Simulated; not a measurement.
Reaction (ligand exchange at a Ga–N bond): `[NH2][GaH][Br]` + `CNC` → `C[N](C)[GaH][Br]` + NH₃

Calculated with an electronic-structure code (gas phase, PBE0-D4/def2-TZVP geometries, no zero-point term in ΔE). CBS: MP2 limit from def2 TZ/QZ plus the TZ coupled-cluster correction, frozen cores. This one scheme is used for every species. DFT in def2-TZVPP. For Br, Ga outer-core shells are correlated without core-valence functions, which leaves a few kJ/mol of doubt a bond. Scalar relativity is left out up to krypton. Each species was taken in one conformer, which may not be the lowest.

CCSD(T)/CBS gives -1.8 kcal/mol.

Q: Another level gave -0.9 kcal/mol. Which?
A. HF/def2-TZVPP
B. CCSD(T)/def2-TZVPP
C. PBE0-D4/def2-TZVPP
D. LC-ωPBE/def2-TZVPP

A: C. PBE0-D4 -0.9, CCSD(T)/def2-TZVPP -2.0, LC-ωPBE 1.0, HF/def2-TZVPP 3.4 kcal/mol.

Largest T1 diagnostic among the species: 0.012.

The D4 term adds −2.3 kcal/mol with B3LYP and −1.3 kcal/mol with PBE0; it sums over pairs of atoms, weighted by their polarisabilities, and B3LYP, whose exchange is more repulsive, gets the larger term. From BLYP to BHLYP (50 % exact exchange), in def2-TZVPP and without D4, ΔE moves by +1.0 kcal/mol. Leaving LDA and LC-ωPBE aside and taking each functional with its dispersion term where it has one, the values, not all of them listed here, spread over 2.1 kcal/mol, from BLYP-D4 to ωB97X-V. LDA lies −1.6 kcal/mol from PBE without D4.

B3LYP here is the variant with VWN-RPA as its local correlation; programs differ in this.

CCSD(T)/CBS has its own doubt, a few kJ/mol and more with outer-core shells, so smaller differences from it don't rank the levels.

Wall-clock times of runs on species here (4 to 12 atoms): BLYP-D4/def2-TZVPP single point (4 runs), 0.46 to 11 s each on 2 threads, plus one NVIDIA H100 GPU for one of the runs; PBE0-D4/def2-TZVP vibrational analysis (3 runs), 7.5 s to 1.8 min each on 2 threads. The processor was AMD EPYC 7R13 (where recorded). Some hosts and some GPUs were shared, so the times are rough. The program was a development build.
